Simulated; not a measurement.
`[SiH3]CO[SiH3]` + CH₃SH → `CS[SiH3]` + `CO[SiH3]` at 600 K and 1 bar (ligand exchange at the Si–C bond).

Isolated molecules relaxed with PBE0-D4/def2-TZVP; ΔE leaves out vibrations. CCSD(T)/CBS adds triple-zeta CCSD(T) − MP2 to the extrapolated MP2 energy (def2 sets, frozen cores). This one scheme is used for every species. Each species was taken in one conformer, which may not be the lowest.

```
         species  CCSD(T)/CBS energy (Eh)  H − E (kJ/mol)  S (J/(mol·K))
`[SiH3]CO[SiH3]`               -696.20330           280.7          454.4
           CH₃SH               -438.22835           152.3          296.8
      `CS[SiH3]`               -728.52947           217.4          385.5
      `CO[SiH3]`               -405.93001           222.4          366.2
```

H − E and S are ideal-gas, rigid-rotor, harmonic terms from PBE0-D4/def2-TZVP, for one conformer and one mirror image of each species. 1 Eh = 2625.50 kJ/mol, R = 8.31446 J/(mol·K).

**Question.** By hand: ΔE, ΔH, ΔS and ΔG.

**Answer.** ΔE = (-728.52947) + (-405.93001) − (-696.20330) − (-438.22835) = -0.02783 Eh = -73.1 kJ/mol. Δ(H − E) = 217.4 + 222.4 − 280.7 − 152.3 = 6.8, so ΔH = -66.3 kJ/mol. ΔS = 385.5 + 366.2 − 454.4 − 296.8 = 0.5 J/(mol·K). ΔG = -66.3 − 600 × (0.5)/1000 = -66.6 kJ/mol.

**Question.** By hand: the equilibrium constant, and the temperature at which ΔG would vanish if ΔH and ΔS stayed fixed.

**Answer.** log₁₀ K = −ΔG/(RT ln 10) = 5.8. ΔH and −TΔS have one sign here, so there is no such temperature. One of them is within its doubt of zero, so this could turn.

The number of gas molecules stays the same, so ΔS is small and ΔH decides. A doubt of 5 kJ/mol in ΔE shifts log₁₀ K by 0.4 here. Other conformers and mirror images would add mixing entropy, several J/(mol·K) or more a flexible species. Modes under 60 cm⁻¹, often nearly free rotors, make the harmonic entropy too high. These are equilibria of isolated gas molecules and say nothing of rates. Largest T1 diagnostic: 0.011 (customary marks: 0.02 for closed shells, 0.045 for open ones).

Wall-clock times of runs on species here (6 to 12 atoms): PBE0-D4/def2-TZVP relaxation (4 runs), 2.7 to 16 s each; PBE0-D4/def2-TZVP vibrational analysis (4 runs), 7.5 s to 1.8 min each. They ran on 2 to 4 threads of Arm Neoverse V2 or Intel Xeon 6975P-C (where recorded). Some hosts were shared with other jobs. The program was a development build.
